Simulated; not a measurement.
Geometry (Å), basis def2-TZVP:
```xyz
3

Zr     0.03092     0.00708     0.03178
H     -0.35991    -1.72710    -0.53390
H     -0.87693     1.44389    -0.73730
```

Output of a run of the program:

```
Functional definition: PBE0
integrals: 0.01 GiB planned
490 factors; integrals over basis functions are off by at most 1.3e-4 eV
mean field: 0.15 GiB planned
mean field evaluation 1: about -1306.9616 eV, gradient 1.3e1 eV
mean field evaluation 2: about -1307.6389 eV, gradient 1.1e1 eV
mean field evaluation 4: about -1308.3171 eV, gradient 5.3e-1 eV
mean field evaluation 8: about -1308.3263 eV, gradient 9.8e-2 eV
mean field evaluation 16: about -1308.3428 eV, gradient 1.6e-2 eV
mean field evaluation 32: about -1308.8701 eV, gradient 6.4e-6 eV
mean field evaluation 64: about -1308.8092 eV, gradient 1.5e-3 eV
mean field -1308.87005923 eV, -48.1000874927 hartree, gradient 3.0e-8 eV, S^2 2.006769; 6 other end points of the search recorded, 0 dependent functions left out
the calculation of the forces begins
reference -1308.87009594 eV, -48.1000888417 hartree; 8, 6 occupied and 44, 46 virtual orbitals, 490 factors
relax step   1: F+E_penalty+E_count = -1308.87005923 eV  Δ(F+E_penalty+E_count) = +0.000e0 eV  max|allowed force component| = 5.277e-2 eV/Å  Δτ_max = 0.0000 Å  (331 SCF iters, accepted)
these checks for a lower state are left out or cut short: starts, cluster_reference, orbital_swaps, neighbouring_geometries, increment
integrals: 0.01 GiB planned
490 factors; integrals over basis functions are off by at most 1.3e-4 eV
mean field: 0.15 GiB planned
mean field -1308.86987972 eV, -48.1000808957 hartree, gradient 2.7e-6 eV, S^2 2.006611; 0 other end points of the search recorded, 0 dependent functions left out
the calculation of the forces begins
reference -1308.86991638 eV, -48.1000822431 hartree; 8, 6 occupied and 44, 46 virtual orbitals, 490 factors
relax step   2: F+E_penalty+E_count = -1308.86987972 eV  Δ(F+E_penalty+E_count) = +1.795e-4 eV  max|allowed force component| = 6.626e-2 eV/Å  Δτ_max = 0.0186 Å  (56 SCF iters, rejected (line search))
these checks for a lower state are left out or cut short: starts, cluster_reference, orbital_swaps, neighbouring_geometries, increment
integrals: 0.01 GiB planned
490 factors; integrals over basis functions are off by at most 1.3e-4 eV
mean field: 0.15 GiB planned
mean field evaluation 96: about -1308.8704 eV, gradient 2.1e-2 eV
mean field -1308.87042129 eV, -48.1001007981 hartree, gradient 1.5e-6 eV, S^2 2.006696; 0 other end points of the search recorded, 0 dependent functions left out
the calculation of the forces begins
reference -1308.87045798 eV, -48.1001021463 hartree; 8, 6 occupied and 44, 46 virtual orbitals, 490 factors
relax step   3: F+E_penalty+E_count = -1308.87042129 eV  Δ(F+E_penalty+E_count) = -3.621e-4 eV  max|allowed force component| = 7.294e-4 eV/Å  Δτ_max = 0.0089 Å  (56 SCF iters, accepted)
integrals: 0.01 GiB planned
490 factors; integrals over basis functions are off by at most 1.3e-4 eV
mean field: 0.15 GiB planned
mean field evaluation 128: about -1306.9499 eV, gradient 1.3e1 eV
mean field evaluation 160: about -1308.8239 eV, gradient 1.8e0 eV
mean field -1308.87042129 eV, -48.1001007981 hartree, gradient 1.5e-6 eV, S^2 2.006696; 7 other end points of the search recorded, 0 dependent functions left out
the calculation of the forces begins
reference -1308.87045798 eV, -48.1001021463 hartree; 8, 6 occupied and 44, 46 virtual orbitals, 490 factors
Total energy: -1308.87045798 eV, -48.1001021463 hartree
Atom 0 at     0.032446     0.007429     0.033348 Å, force    -0.000321    -0.000074    -0.000330 eV/Å
Atom 1 at    -0.362082    -1.718613    -0.535238 Å, force     0.000274    -0.000656     0.000210 eV/Å
Atom 2 at    -0.876284     1.435058    -0.737530 Å, force     0.000048     0.000729     0.000121 eV/Å
Dipole moment:     0.370715     0.084885     0.381013 e Å
```

**Question.** Write an input that produces this run.

**Answer.** This is not unique; one that fits is 
Input:
```yaml
crystal:
  periodic: [false, false, false]
  atoms:
    - {symbol: Zr, position_ang: [0.03092102, 0.00708016, 0.03178002]}
    - {symbol: H, position_ang: [-0.35990742, -1.72709983, -0.53389875]}
    - {symbol: H, position_ang: [-0.87693353, 1.44389343, -0.73730210]}
basis:
  gaussian:
    orbitals: def2-TZVP
hamiltonian:
  xc: {name: PBE0}
magnetization: {spin_polarized: true, initial_magnetization: 2}
relax: {f_tol: 0.003, max_steps: 100}
```
